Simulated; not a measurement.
Cf96+, 2 electrons, occupied as [He]. Method: scalar-relativistic Kohn-Sham, PBE, spin-unpolarised, spherical densities, point nucleus; computed with a radial shooting solver on a logarithmic mesh with Libxc functionals.

Radial electron density D(r) = 4 pi r^2 rho(r):

```
   r/bohr * D(r) (the largest magnitude, 124, reaches the edge; | marks zero)
0.0005131 |    *
0.0005514 |     *
0.0005925 |     *
0.0006368 |      *
0.0006843 |      *
0.0007413 |       *
0.0007966 |        *
0.0008561 |         *
  0.00092 |          *
0.0009887 |           *
 0.001063 |            *
 0.001142 |             *
 0.001227 |              *
 0.001319 |               *
 0.001429 |                 *
 0.001535 |                  *
  0.00165 |                    *
 0.001773 |                     *
 0.001905 |                       *
 0.002048 |                         *
   0.0022 |                           *
 0.002365 |                             *
 0.002541 |                               *
 0.002753 |                                 *
 0.002958 |                                   *
 0.003179 |                                     *
 0.003417 |                                        *
 0.003672 |                                          *
 0.003946 |                                            *
  0.00424 |                                              *
 0.004557 |                                                *
 0.004897 |                                                 *
 0.005305 |                                                   *
 0.005701 |                                                    *
 0.006127 |                                                     *
 0.006584 |                                                      *
 0.007075 |                                                      *
 0.007604 |                                                      *
 0.008171 |                                                     *
 0.008781 |                                                    *
 0.009437 |                                                   *
  0.01022 |                                                 *
  0.01099 |                                              *
  0.01181 |                                            *
  0.01269 |                                         *
  0.01363 |                                     *
  0.01465 |                                  *
  0.01575 |                              *
  0.01692 |                          *
  0.01819 |                       *
   0.0197 |                   *
  0.02117 |               *
  0.02275 |            *
  0.02445 |          *
  0.02628 |       *
  0.02824 |     *
  0.03035 |    *
  0.03261 |  *
  0.03505 | *
  0.03796 |*
   0.0408 |*
  0.04384 |*
  0.04712 *
  0.05063 *
```

D(r) has 1 maximum, at r = 0.00719 bohr.

The run behind this needed 0.02 s of wall time on one thread of Arm Neoverse V2. The host was shared with other jobs, which can slow a run.
